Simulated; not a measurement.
Species: the uranium ion U+. Configuration: [Xe] 4f14 5d10 5f3 6p6 7s2 7p2 (not the ground configuration).

Calculated with a radial shooting solver on a logarithmic mesh with Libxc functionals: scalar-relativistic Kohn-Sham, PBE, spin-polarised, spherical densities, finite nucleus; open shells are filled with parallel spins first (spin-orbit coupling, left out, can overturn this in heavy ions); Fermi nuclear charge, rms radius 5.8571 fm.

Energy parts (hartree):
part                       energy
total                 -27957.3185
kinetic                32831.4753
electron-nucleus      -70659.5454
Hartree                10341.5601
exchange-correlation    -470.8085

Orbitals (lengths in bohr, moments of r in powers of bohr; <r^-3> diverges for s and p1/2; r(90%) holds 90 % of the orbital's charge):
| orbital | occ. | eigenvalue (hartree) | <r^4> | <r^-3> | r(90%) | <r^2> |
|---|---|---|---|---|---|---|
| 1s up | 1 | -4260.778 | 1.961e-07 | - | 0.0253 | 0.0002620 |
| 1s down | 1 | -4260.778 | 1.961e-07 | - | 0.0253 | 0.0002620 |
| 2s up | 1 | -797.4159 | 0.00002685 | - | 0.0896 | 0.003913 |
| 2s down | 1 | -797.4155 | 0.00002685 | - | 0.0896 | 0.003913 |
| 2p up | 3 | -663.1508 | 0.00002441 | 47490 | 0.0874 | 0.003496 |
| 2p down | 3 | -663.1503 | 0.00002441 | 47490 | 0.0874 | 0.003496 |
| 3s up | 1 | -201.9421 | 0.0009469 | - | 0.217 | 0.02506 |
| 3s down | 1 | -201.9308 | 0.0009468 | - | 0.217 | 0.02505 |
| 3p up | 3 | -164.6432 | 0.001128 | 11520 | 0.228 | 0.02685 |
| 3p down | 3 | -164.6315 | 0.001128 | 11520 | 0.228 | 0.02685 |
| 3d up | 5 | -132.1534 | 0.0008712 | 1281 | 0.214 | 0.02236 |
| 3d down | 5 | -132.1443 | 0.0008711 | 1281 | 0.214 | 0.02236 |
| 4s up | 1 | -52.04547 | 0.01915 | - | 0.458 | 0.1157 |
| 4s down | 1 | -52.03777 | 0.01915 | - | 0.458 | 0.1157 |
| 4p up | 3 | -39.85174 | 0.02657 | 3028 | 0.498 | 0.1350 |
| 4p down | 3 | -39.84529 | 0.02657 | 3027 | 0.498 | 0.1350 |
| 4d up | 5 | -27.53845 | 0.03344 | 306.7 | 0.529 | 0.1474 |
| 4d down | 5 | -27.53144 | 0.03342 | 306.7 | 0.529 | 0.1474 |
| 4f up | 7 | -14.48851 | 0.03873 | 68.46 | 0.549 | 0.1472 |
| 4f down | 7 | -14.47743 | 0.03864 | 68.46 | 0.549 | 0.1471 |
| 5s up | 1 | -12.17547 | 0.3474 | - | 0.942 | 0.4980 |
| 5s down | 1 | -12.13732 | 0.3450 | - | 0.940 | 0.4964 |
| 5p up | 3 | -8.41155 | 0.5715 | 713.1 | 1.07 | 0.6331 |
| 5p down | 3 | -8.36011 | 0.5665 | 717.7 | 1.07 | 0.6304 |
| 5d up | 5 | -4.43232 | 1.162 | 58.96 | 1.28 | 0.8795 |
| 5d down | 5 | -4.36558 | 1.152 | 59.52 | 1.28 | 0.8749 |
| 6p up | 3 | -1.49892 | 15.67 | 133.3 | 2.44 | 3.292 |
| 6p down | 3 | -1.43967 | 16.21 | 129.0 | 2.47 | 3.351 |
| 5f up | 3 | -0.84646 | 7.795 | 6.434 | 2.04 | 2.041 |
| 5f down | 0 | -0.77205 | 8.299 | 6.388 | 2.08 | 2.092 |
| 7s up | 1 | -0.52153 | 205.3 | - | 4.65 | 12.08 |
| 7s down | 1 | -0.47757 | 205.2 | - | 4.66 | 12.00 |
| 7p up | 2 | -0.31902 | 509.8 | 20.48 | 5.84 | 18.93 |
| 7p down | 0 | -0.27153 | 563.7 | 20.24 | 6.00 | 19.75 |

The highest occupied level is 7p up at -8.681 eV. The configuration is held as typed, so some empty levels lie below it. The spin density at the nucleus is -44.06 e/bohr^3 (1s -0.59, 2s -0.63, 3s -6.63, 4s 6.80, 5s -30.74, 7s -12.27). The electron density at the nucleus is 6.764e+06 e/bohr^3 (large components only). The density falls to 0.001 e/bohr^3 at r = 5.49 bohr.

Time and hardware: the run behind this needed 0.4 s of wall time on one thread (processor not recorded).
